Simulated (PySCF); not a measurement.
Species: C9H10O2.
Atom-mapped SMILES: `[CH3:1][CH2:2][O:3][C:4](=[O:5])[c:6]1[cH:7][cH:8][cH:9][cH:10][cH:11]1` (hydrogens: H12, H13, H14 on C1; H15, H16 on C2; H17 on C7; H18 on C8; H19 on C9; H20 on C10; H21 on C11)

The same species was optimised twice, with GFN2-xTB and with PBE0-D3(BJ)/def2-SVP (PySCF), and the same property calculations (PySCF, gas phase) were run on both structures.

```csv
coordinate,GFN2-xTB,PBE0-D3(BJ)/def2-SVP,change
C1–C2 (Å),1.522,1.512,-0.010
C10–C11 (Å),1.382,1.392,+0.010
C8–C9 (Å),1.386,1.396,+0.010
C7–C8 (Å),1.382,1.391,+0.009
C9–C10 (Å),1.386,1.395,+0.009
C6–C11 (Å),1.392,1.399,+0.007
C6–C7 (Å),1.393,1.399,+0.006
C4–C6 (Å),1.484,1.488,+0.004
O3–C4 (Å),1.341,1.338,-0.003
C4=O5 (Å),1.208,1.207,-0.001
C2–O3 (Å),1.426,1.426,0.000
C4–C6–C7 (°),118.3,117.8,-0.5
C1–C2–O3 (°),111.3,111.8,+0.5
C4–C6–C11 (°),121.9,122.2,+0.3
C9–C10–C11 (°),120.2,120.1,-0.1
C7–C6–C11 (°),119.8,120.0,+0.2
C2–O3–C4 (°),116.9,117.0,+0.1
C6–C11–C10 (°),119.8,119.8,0.0
C8–C9–C10 (°),120.1,120.2,+0.1
C1–C2–O3–C4 (°),82,83,+1
C2–O3–C4–O5 (°),2,1,-1
O3–C4–C6–C7 (°),176,-179,+5
```

Rotational constants: A = 2973, B = 616.7, C = 539.1 MHz (GFN2-xTB) against A = 2993, B = 610.8, C = 532.0 MHz (PBE0-D3(BJ)/def2-SVP). Point groups within 0.08 Å: C1 and C1.

On the GFN2-xTB structure: HOMO (eV) -7.60 [PBE0/pcSseg-1]; LUMO (eV) -1.34 [PBE0/pcSseg-1]; dipole (D) 1.89 [PBE0/pcSseg-1]; GIAO shielding of C1 (ppm) 170.3 [PBE0/pcSseg-1]; GIAO shielding of C2 (ppm) 123.7 [PBE0/pcSseg-1]; GIAO shielding of O3 (ppm) 131.4 [PBE0/pcSseg-1]; GIAO shielding of C4 (ppm) 14.6 [PBE0/pcSseg-1]; GIAO shielding of O5 (ppm) -71.2 [PBE0/pcSseg-1]; GIAO shielding of C6 (ppm) 51.6 [PBE0/pcSseg-1]; GIAO shielding of C7/C11 (mean) (ppm) 50.1 [PBE0/pcSseg-1]; GIAO shielding of C8/C10 (mean) (ppm) 53.4 [PBE0/pcSseg-1].

**Question.** What do these properties become on the PBE0-D3(BJ)/def2-SVP structure?

**Answer.** 
```json
{"property": "HOMO (eV)", "level": "PBE0/pcSseg-1", "on GFN2-xTB": "-7.60", "on PBE0-D3(BJ)/def2-SVP": "-7.57", "change": "+0.03"}
{"property": "LUMO (eV)", "level": "PBE0/pcSseg-1", "on GFN2-xTB": "-1.34", "on PBE0-D3(BJ)/def2-SVP": "-1.36", "change": "-0.02"}
{"property": "dipole (D)", "level": "PBE0/pcSseg-1", "on GFN2-xTB": "1.89", "on PBE0-D3(BJ)/def2-SVP": "1.87", "change": "-0.02"}
{"property": "energy, GFN2-xTB geometry as zero (kcal/mol)", "level": "PBE0/pcSseg-1", "on GFN2-xTB": "0.0", "on PBE0-D3(BJ)/def2-SVP": "-0.3", "change": "-0.3"}
{"property": "GIAO shielding of C1 (ppm)", "level": "PBE0/pcSseg-1", "on GFN2-xTB": "170.3", "on PBE0-D3(BJ)/def2-SVP": "168.6", "change": "-1.7"}
{"property": "GIAO shielding of C2 (ppm)", "level": "PBE0/pcSseg-1", "on GFN2-xTB": "123.7", "on PBE0-D3(BJ)/def2-SVP": "123.3", "change": "-0.4"}
{"property": "GIAO shielding of O3 (ppm)", "level": "PBE0/pcSseg-1", "on GFN2-xTB": "131.4", "on PBE0-D3(BJ)/def2-SVP": "131.5", "change": "+0.1"}
{"property": "GIAO shielding of C4 (ppm)", "level": "PBE0/pcSseg-1", "on GFN2-xTB": "14.6", "on PBE0-D3(BJ)/def2-SVP": "15.0", "change": "+0.4"}
{"property": "GIAO shielding of O5 (ppm)", "level": "PBE0/pcSseg-1", "on GFN2-xTB": "-71.2", "on PBE0-D3(BJ)/def2-SVP": "-68.3", "change": "+2.9"}
{"property": "GIAO shielding of C6 (ppm)", "level": "PBE0/pcSseg-1", "on GFN2-xTB": "51.6", "on PBE0-D3(BJ)/def2-SVP": "50.1", "change": "-1.5"}
{"property": "GIAO shielding of C7/C11 (mean) (ppm)", "level": "PBE0/pcSseg-1", "on GFN2-xTB": "50.1", "on PBE0-D3(BJ)/def2-SVP": "48.0", "change": "-2.1"}
{"property": "GIAO shielding of C8/C10 (mean) (ppm)", "level": "PBE0/pcSseg-1", "on GFN2-xTB": "53.4", "on PBE0-D3(BJ)/def2-SVP": "51.1", "change": "-2.3"}
```

The heavy atoms differ by 0.053 Å rms after alignment. Among bonds between heavy atoms C1–C2, C7–C8, C8–C9, C9–C10 and C10–C11 change most and about equally (-0.010 to +0.010 Å). Changes are differences of the printed values. Neither structure is proved a minimum here.

Conformer computed: `[CH3:1][CH2:2][O:3][C:4](=[O:5])[c:6]1[cH:7][cH:8][cH:9][cH:10][cH:11]1`: C1–C2–O3–C4 83°, C2–O3–C4–O5 1°, O3–C4–C6–C7 -179°.

Wall times with 21 atoms in the input: PBE0/pcSseg-1 NMR shielding (2 runs), 26 to 89 s each on 1 to 2 threads; PBE0-D3(BJ)/def2-SVP geometry optimisation, 68 s on 2 threads. They ran on Intel Xeon 6975P-C (where recorded). Each time covers all that its run computed. Some hosts were shared with other jobs, which can slow a run.
